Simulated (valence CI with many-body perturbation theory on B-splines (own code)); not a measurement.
# Hs LX: E2, M1 decay

Calculated by relativistic CI+MBPT: three valence electrons over a frozen Dirac-Fock core [Kr] 4d10, radial functions for each j: 7 s, 7 p, 7 d, 7 f, 4 g, 2 h, with the one-electron correlation potential Σ1 (screened to all orders), the two-electron term Σ2, the three-electron term Σ3, Breit, model QED; selected single and double excitations, second order for the rest, scaled by the run's own slope (own B-spline code, finite nucleus).

No measured spectrum was set against this ion. As an estimate, large intervals hold to a few tenths of a per cent, small ones and those within an open d or f shell to about a per cent. The list stops below the first excitations out of the core. Only levels of the ground parity were solved; by the run's estimate the other parity begins above the list, which can be wrong where configurations are misplaced. The start configuration was taken from a lighter ion of the sequence.

Lines 1 to 50 of 120 in falling wavelength, among levels below 2531800 cm⁻¹, chosen from the decays that carry over 1 % of a level's rate. Wavelengths and rates use the calculated energies. Electric multipoles are in the length gauge, E1 and E2 with the static RPA response of the core. S is in atomic units (e²a₀⁴ for E2 and M2, e²a₀⁶ for E3), for M1 in squared Bohr magnetons. Weak lines are less certain than strong ones. Lines between different terms over intervals too small for the method are left out, as are lines whose strength nearly cancels. The highest levels of a list are the least certain.

Levels are named by their leading jj configuration (3d3/2^4 stands for four electrons in 3d with j = 3/2), which in mixed levels can hold well under half, so a name can repeat and another be missing. Letters in brackets count levels of one name in rising energy.

```tsv
λ vac (Å)	Upper	Lower	Type	A (s⁻¹)	S (a.u.)
3159	(4f5/2^2 4f7/2) J=9/2 [b]	(4f5/2^2 4f7/2) J=11/2 [b]	M1	1.97e+02	2.30e+00
2870	(4f5/2^2 4f7/2) J=15/2	(4f5/2^2 4f7/2) J=13/2	M1	2.87e+02	4.02e+00
1965	(4f5/2^3) J=5/2	(4f5/2^3) J=3/2	M1	3.98e+01	6.72e-02
1806	(4f5/2^2 4f7/2) J=9/2 [b]	(4f5/2^2 4f7/2) J=7/2 [b]	M1	1.67e+03	3.64e+00
1694	(4f5/2^2 4f7/2) J=3/2 [b]	(4f5/2^2 4f7/2) J=3/2 [a]	M1	1.56e+03	1.12e+00
1525	(4f5/2^2 4f7/2) J=11/2 [b]	(4f5/2^2 4f7/2) J=13/2	M1	4.35e+02	6.86e-01
1468	(4f5/2^2 4f7/2) J=13/2	(4f5/2^2 4f7/2) J=11/2 [a]	M1	3.68e+03	6.05e+00
1053	(4f5/2^2 4f7/2) J=11/2 [b]	(4f5/2^2 4f7/2) J=9/2 [a]	M1	1.07e+03	5.59e-01
835.2	(4f5/2^2 4f7/2) J=7/2 [c]	(4f5/2^2 4f7/2) J=9/2 [b]	M1	2.75e+03	4.76e-01
790.0	(4f5/2^2 4f7/2) J=9/2 [b]	(4f5/2^2 4f7/2) J=9/2 [a]	M1	1.96e+03	3.58e-01
779.8	(4f5/2^3) J=5/2	(4f5/2^3) J=9/2	E2	3.50e+00	5.41e-03
748.0	(4f5/2^2 4f7/2) J=11/2 [b]	(4f5/2^2 4f7/2) J=11/2 [a]	M1	1.15e+03	2.15e-01
646.3	(4f5/2^2 4f7/2) J=7/2 [c]	(4f5/2^2 4f7/2) J=5/2 [b]	M1	1.70e+04	1.36e+00
607.4	(4f5/2 4f7/2^2) J=7/2 [c]	(4f5/2 4f7/2^2) J=7/2 [a]	M1	6.07e+03	4.03e-01
604.8	(4f5/2^2 4f7/2) J=9/2 [b]	(4f5/2^2 4f7/2) J=11/2 [a]	M1	4.18e+02	3.43e-02
604.7	(4f5/2 4f7/2^2) J=5/2 [c]	(4f5/2 4f7/2^2) J=5/2 [b]	M1	1.02e+04	5.00e-01
571.1	(4f5/2^2 4f7/2) J=7/2 [c]	(4f5/2^2 4f7/2) J=7/2 [b]	M1	1.90e+03	1.05e-01
560.0	(4f5/2 4f7/2^2) J=5/2 [c]	(4f5/2 4f7/2^2) J=3/2 [b]	M1	2.84e+04	1.11e+00
542.0	(4f5/2 4f7/2^2) J=7/2 [b]	(4f5/2^2 4f7/2) J=7/2 [c]	M1	6.79e+04	3.20e+00
495.4	(4f7/2^3) J=15/2	(4f5/2 4f7/2^2) J=17/2	M1	1.11e+04	8.02e-01
471.5	(4f5/2^2 4f7/2) J=7/2 [c]	(4f5/2^2 4f7/2) J=7/2 [a]	M1	1.37e+03	4.26e-02
468.7	(4f5/2 4f7/2^2) J=9/2 [c]	(4f5/2^2 4f7/2) J=7/2 [c]	M1	1.74e+04	6.63e-01
464.0	(4f5/2^2 4f7/2) J=7/2 [c]	(4f5/2^2 4f7/2) J=5/2 [a]	M1	1.18e+04	3.49e-01
457.8	(4f5/2^2 4f7/2) J=5/2 [a]	(4f5/2^3) J=5/2	M1	3.08e+04	6.56e-01
451.5	(4f5/2^2 4f7/2) J=3/2 [a]	(4f5/2^3) J=5/2	M1	1.96e+04	2.68e-01
450.7	(4f5/2^2 4f7/2) J=7/2 [a]	(4f5/2^3) J=5/2	M1	1.00e+04	2.72e-01
442.9	(4f5/2 4f7/2^2) J=11/2 [a]	(4f5/2^2 4f7/2) J=11/2 [b]	M1	2.41e+04	9.32e-01
430.5	(4f5/2 4f7/2^2) J=9/2 [b]	(4f5/2^2 4f7/2) J=9/2 [b]	M1	1.11e+05	3.27e+00
419.3	(4f5/2 4f7/2^2) J=13/2 [a]	(4f5/2^2 4f7/2) J=13/2	M1	8.37e+04	3.20e+00
413.9	(4f5/2 4f7/2^2) J=3/2 [a]	(4f5/2^2 4f7/2) J=3/2 [b]	M1	1.38e+04	1.45e-01
413.7	(4f5/2 4f7/2^2) J=7/2 [c]	(4f5/2^2 4f7/2) J=7/2 [c]	M1	8.00e+04	1.68e+00
411.7	(4f5/2 4f7/2^2) J=3/2 [a]	(4f5/2^2 4f7/2) J=5/2 [b]	M1	4.15e+04	4.30e-01
396.6	(4f5/2 4f7/2^2) J=7/2 [a]	(4f5/2^2 4f7/2) J=7/2 [b]	M1	5.46e+04	1.01e+00
396.4	(4f5/2 4f7/2^2) J=11/2 [b]	(4f5/2^2 4f7/2) J=9/2 [b]	M1	8.30e+04	2.30e+00
392.1	(4f5/2 4f7/2^2) J=15/2	(4f5/2^2 4f7/2) J=15/2	M1	2.00e+05	7.15e+00
386.3	(4f5/2^2 4f7/2) J=7/2 [b]	(4f5/2^3) J=5/2	M1	4.01e+05	6.86e+00
377.1	(4f5/2 4f7/2^2) J=5/2 [a]	(4f5/2^2 4f7/2) J=3/2 [b]	M1	4.49e+04	5.36e-01
371.3	(4f5/2^2 4f7/2) J=5/2 [a]	(4f5/2^3) J=3/2	M1	3.04e+05	3.47e+00
368.5	(4f7/2^3) J=9/2	(4f5/2 4f7/2^2) J=9/2 [b]	M1	4.96e+04	9.20e-01
367.2	(4f5/2^2 4f7/2) J=3/2 [a]	(4f5/2^3) J=3/2	M1	2.96e+05	2.17e+00
364.3	(4f7/2^3) J=15/2	(4f5/2 4f7/2^2) J=15/2	M1	2.52e+05	7.24e+00
363.9	(4f5/2 4f7/2^2) J=9/2 [a]	(4f5/2^2 4f7/2) J=7/2 [a]	M1	1.73e+05	3.09e+00
360.9	(4f5/2^2 4f7/2) J=11/2 [a]	(4f5/2^3) J=9/2	M1	6.00e+05	1.26e+01
359.7	(4f7/2^3) J=11/2	(4f5/2 4f7/2^2) J=11/2 [b]	M1	1.95e+05	4.04e+00
358.1	(4f5/2^2 4f7/2) J=5/2 [b]	(4f5/2^3) J=5/2	M1	2.32e+05	2.37e+00
356.5	(4f5/2^2 4f7/2) J=3/2 [b]	(4f5/2^3) J=5/2	M1	1.31e+05	8.82e-01
352.2	(4f5/2 4f7/2^2) J=11/2 [b]	(4f5/2^2 4f7/2) J=11/2 [b]	M1	2.44e+05	4.75e+00
351.1	(4f5/2 4f7/2^2) J=1/2	(4f5/2^2 4f7/2) J=3/2 [b]	M1	3.71e+05	1.19e+00
350.0	(4f5/2 4f7/2^2) J=1/2	(4f5/2^2 4f7/2) J=1/2	M1	4.68e+04	1.49e-01
348.6	(4f5/2 4f7/2^2) J=5/2 [a]	(4f5/2^2 4f7/2) J=7/2 [b]	M1	6.76e+04	6.38e-01
```

Cost: the run behind this took 55 s on one thread of Intel Xeon at 2.3 GHz. The host was shared with other jobs, which can slow a run.
